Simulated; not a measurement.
The numbers below are computed, except where a source is named.
Neutral bohrium, 107 electrons, occupied as [Rn] 5f14 6d5 7s2.

Level of theory: Dirac Kohn-Sham, PBE, spin-unpolarised, spherical densities, finite nucleus; open shells are shared between the two j in proportion to 2j + 1; Fermi nuclear charge, rms radius 5.97 fm (estimated from 0.836 A^(1/3) + 0.57 fm) (a radial shooting solver on a logarithmic mesh with Libxc functionals).

Energy parts (eV):
total: -1137236.15
kinetic: 1547306.77
electron-nucleus: -3079206.74
Hartree: 412097.79
exchange-correlation: -17433.96

Orbitals (lengths in bohr, moments of r in powers of bohr; <r^-3> diverges for s and p1/2; r(max) is where P^2 peaks):
orbital  occ.  eigenvalue (eV)    r(max)       <r^4>  <r^-3>   <1/r>
1s1/2       2        -169246.8  0.005945   8.338e-08       -   166.1
2s1/2       2        -33632.93   0.03779  0.00001033       -   43.79
2p1/2       2        -32692.78   0.02538   5.528e-06       -   44.12
2p3/2       4        -24302.34   0.03652  0.00001446   62090   27.22
3s1/2       2        -8886.568    0.1081   0.0003693       -   15.53
3p1/2       2        -8434.439   0.09875   0.0003015       -   15.52
3p3/2       4        -6427.311    0.1204   0.0006033   16500   11.02
3d3/2       4        -5718.305   0.09142   0.0003669    2980   10.92
3d5/2       6        -5356.002   0.09685   0.0004401    2063   10.19
4s1/2       2        -2464.649    0.2393    0.007020       -   6.637
4p1/2       2        -2247.343    0.2338    0.006841       -   6.548
4p3/2       4        -1686.307    0.2739     0.01249    4727   5.015
4d3/2       4        -1346.425    0.2601     0.01207   827.3   4.846
4d5/2       6        -1251.554    0.2707     0.01403   553.5   4.585
4f5/2       6        -804.2819    0.2230     0.01203   148.0   4.362
4f7/2       8        -776.9358    0.2275     0.01291   135.2   4.265
5s1/2       2        -603.5131    0.4805      0.1067       -   3.047
5p1/2       2        -509.3051    0.4868      0.1190       -   2.941
5p3/2       4        -355.1632    0.5641      0.2191    1290   2.345
5d3/2       4        -217.6885    0.5883      0.3089   199.5   2.134
5d5/2       6        -195.3590    0.6112      0.3651   130.5   2.026
6s1/2       2         -96.6840    0.9783       2.201       -   1.306
6p1/2       2         -65.5847     1.040       3.196       -   1.187
6p3/2       4         -37.9508     1.246       7.395   212.5  0.9275
5f5/2       6         -37.9345    0.6806       1.152   23.06   1.595
5f7/2       8         -33.8508    0.6946       1.303   20.54   1.551
7s1/2       2          -7.3101     2.444       142.9       -  0.4402
6d3/2       2          -5.4928     1.603       53.52   15.74  0.6226
6d5/2       3          -3.8525     1.717       85.46   9.040  0.5660

The highest occupied level is 6d5/2 at -3.853 eV. Summed over all electrons, <r^2> = 85.17 bohr^2, which gives a Langevin (diamagnetic) susceptibility term of -67.5 x 10^-6 cm^3/mol. The density falls to 0.001 e/bohr^3 at r = 4.73 bohr. The electron density at the nucleus is 2.244e+07 e/bohr^3. For comparison, the ionisation energy in NIST's Atomic Spectra Database is 7.7 eV (semi-empirical). In exact Kohn-Sham theory the highest level is minus the ionisation energy, but local and semilocal functionals leave it too shallow, through self-interaction and a potential that decays too fast; potentials with the right tail come closer.

Run on one thread of a shared host, so times are rough (Arm Neoverse N1): 0.29 s of CPU time, 0.29 s wall, 15 iterations on 2440 mesh points.

Beside tabulated values, note that spin-unpolarised runs miss the spin-polarisation part of the exchange energy of open shells.
